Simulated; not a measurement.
Consider the formal exchange of groups at the Si–C bond: `C[Si](C)(Cl)/C=C\[Si](F)(F)Cl` + CH₄ → `C[Si](C)(C)Cl` + `C=C[Si](F)(F)Cl`.

Computed with an electronic-structure code on PBE0-D4/def2-TZVP structures; ΔE is electronic, products minus reactants. CCSD(T)/CBS adds triple-zeta CCSD(T) − MP2 to the extrapolated MP2 energy (def2 sets, frozen cores). This one scheme is used for every species. DFT in def2-TZVPP. Each species was taken in one conformer, which may not be the lowest.

| level | ΔE (eV) |
| --- | --- |
| r2SCAN | -0.05 |
| MP2/def2-SVP | 0.06 |

Question: What does CCSD(T)/CBS give? (Estimate.)

Answer: the program gave: -0.04 eV. The listed levels differ from it by -0.01, 0.10 eV.

Largest T1 diagnostic among the species: 0.011.

From r2SCAN to r2SCAN0 (25 % exact exchange), in def2-TZVPP and without D4, ΔE moves by −0.03 eV. The D4 term adds +0.18 eV with B3LYP and +0.11 eV with PBE0; it sums over pairs of atoms, weighted by their polarisabilities, and B3LYP, whose exchange is more repulsive, gets the larger term.

B3LYP here is the variant with VWN-RPA as its local correlation; programs differ in this.

CCSD(T)/CBS has its own doubt, a few kJ/mol and more with outer-core shells, so smaller differences from it don't rank the levels.

Wall-clock times of runs on species here (5 to 18 atoms): PBE0-D4/def2-TZVPP single point (4 runs), 0.25 to 12 s each on 2 to 4 threads, plus one NVIDIA H100 GPU for one of the runs; PBE0-D4/def2-TZVP vibrational analysis (3 runs), 1.7 s to 4.7 min each on 2 to 4 threads. The processor was Arm Neoverse V1 (where recorded). Some hosts and some GPUs were shared, and the program was a development build.
